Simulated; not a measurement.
A geometry optimisation was started from the structure below. Trigermane (intended: SMILES [GeH3][GeH2][GeH3]), torsions set: Ge1-Ge2-Ge3-H9 = 90 deg, H4-Ge1-Ge2-Ge3 = 0 deg.

```xyz
11

Ge     0.8477     1.8396     0.1747
Ge    -0.8971     0.2220     0.0625
Ge    -0.1815    -2.0253    -0.2381
H      2.2345     1.2802     0.0441
H      0.7429     2.8850    -0.9011
H      0.8606     2.6123     1.4639
H     -1.8833     0.6130    -1.0145
H     -1.7377     0.3242     1.3159
H      0.0533    -2.7275     1.0658
H      1.1179    -2.1408    -0.9857
H     -1.1575    -2.8825    -0.9877
```
Charge 0, spin multiplicity 1.

Method: PBE0/def2-TZVP, restricted as run.

After 32 energy evaluations the energy has fallen by 21.13 kJ/mol and the intended bonds are there. The end point (C2v): minimum. The set torsions now read 59, 60°.

Final geometry:
```xyz
11

Ge     0.8731     1.8294     0.2304
Ge    -0.9224     0.2701    -0.2452
Ge    -0.1836    -2.0313    -0.0475
H      2.0342     1.6138    -0.7541
H      0.3845     3.2819     0.1039
H      1.3975     1.6097     1.6590
H     -1.4495     0.5171    -1.6715
H     -2.0869     0.5190     0.7323
H      0.3397    -2.2971     1.3737
H      0.9528    -2.3085    -1.0456
H     -1.3395    -3.0037    -0.3357
```

Bonds are judged by distance (1.2 times the sum of covalent radii, 1.32 for bridging hydrogen, 1.5 where pieces are held stiffly; atoms across a flat four-ring of two O, N, S or halogen bridges, and doubly bridged s-block atoms, are not joined).
